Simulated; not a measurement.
Isolated molecules relaxed with PBE0-D4/def2-TZVP; ΔE leaves out vibrations. CCSD(T)/CBS adds triple-zeta CCSD(T) − MP2 to the extrapolated MP2 energy (def2 sets, frozen cores). This one scheme is used for every species, atoms too. For atomizations the MP2-based limit and the directly extrapolated one differ by several kJ/mol either way, and by 10 to 25 for some Ge, Se and Sn compounds, so smaller differences from it don't rank the levels. DFT in def2-TZVPP. B3LYP here is the variant with VWN-RPA as its local correlation; programs differ in this. HSE06 is defined as in plane-wave codes. No spin–orbit coupling; open shells (•) take unrestricted orbitals. Spin–orbit coupling would lower the free atoms: a little for C, O, S. Bonds to Cu are less sure, by a few kJ/mol each and by 10 to 20 or more in all where they break to atoms, as the def2 sets lack core-valence functions. Scalar relativity is left out up to krypton. One conformer a species, not always the lowest.

Reaction (atomization): `C[S][Cu-][OH2+]` → C• + Cu• + 5 H• + O• + S•

```tsv
level	ΔE (kJ/mol)	difference from CCSD(T)/CBS
LDA (SPW92)	3390.2	445.6
PBE-D4	2981.4	36.8
revPBE-D4	2898.1	-46.5
BLYP-D4	2916.6	-28.0
r2SCAN-D4	2948.0	3.4
B97M-V	2935.5	-9.1
PBE0-D4	2906.8	-37.8
B3LYP-D4	2905.9	-38.7
r2SCANh-D4	2919.7	-24.9
r2SCAN0-D4	2879.9	-64.7
HSE06-D4	2908.7	-35.9
BHLYP-D4	2799.3	-145.3
CAM-B3LYP-D4	2922.8	-21.8
ωB97M-V	2940.6	-4.0
B2PLYP	2886.6	-58.0
PBE-QIDH	2889.1	-55.5
PBE	2965.7	21.1
revPBE	2851.7	-92.9
BLYP	2882.2	-62.4
r2SCAN	2944.3	-0.3
PBE0	2893.6	-51.0
B3LYP	2880.4	-64.2
r2SCANh	2915.7	-28.9
r2SCAN0	2875.4	-69.2
HSE06	2896.3	-48.3
LC-ωPBE	2899.8	-44.8
HF/def2-SVP	2030.4	-914.2
MP2/def2-SVP	2774.5	-170.1
CCSD/def2-SVP	2713.1	-231.5
HF/def2-TZVPP	2016.0	-928.6
MP2/def2-TZVPP	2902.3	-42.3
SCS-MP2/def2-TZVPP	2880.9	-63.7
CCSD/def2-TZVPP	2795.8	-148.8
CCSD(T)/def2-TZVPP	2849.1	-95.5
HF/def2-QZVPP	2020.8	-923.8
MP2/def2-QZVPP	2958.8	14.2
SCS-MP2/def2-QZVPP	2942.3	-2.3
HF/CBS(def2)	2021.5	-923.1
MP2/CBS(def2)	2997.8	53.2
CCSD/CBS(def2)	2891.2	-53.4
CCSD(T)/CBS	2944.6	0
```

Problem. What do rigid-rotor, harmonic-oscillator terms from PBE0-D4/def2-TZVP frequencies (298.15 K, 1 bar) make of the CCSD(T)/CBS value? (Estimate.)

Solution. The calculation gave: ΔZPE = -166.8 kJ/mol, ΔH = +2810.7 kJ/mol, ΔS = 864 J/(mol·K), ΔG = +2553.2 kJ/mol. Open shells count their whole term as degenerate.

Largest T1 diagnostic among the species: 0.022, so the coupled-cluster value is less sure than usual.

From PBE to PBE0 (25 % exact exchange), in def2-TZVPP and without D4, ΔE moves by −72.1 kJ/mol: exact exchange takes away binding that semilocal exchange gives to molecules. The D4 term adds +25.5 kJ/mol with B3LYP and +13.2 kJ/mol with PBE0; it sums over pairs of atoms, weighted by their polarisabilities, and B3LYP, whose exchange is more repulsive, gets the larger term. At CCSD(T), def2-SVP lies −199.7 kJ/mol from the extrapolated value and def2-TZVPP −95.5 kJ/mol: correlation converges slowly with the basis, and small sets miss more of it in the bonded molecule than in its fragments.

Wall-clock times of runs on species here (9 atoms): revPBE-D4/def2-TZVPP single point, 1.9 s; LC-wPBE/def2-TZVPP single point, 2.6 s; CAM-B3LYP-D4/def2-TZVPP single point, 3.6 s; r2SCAN0-D4/def2-TZVPP single point, 4.8 s; B97M-V/def2-TZVPP single point, 9 s; PBE0-D4/def2-TZVP vibrational analysis, 1.9 min. They ran on 4 threads of Arm Neoverse V2. The hosts were shared, so the times are rough. The program was a development build.
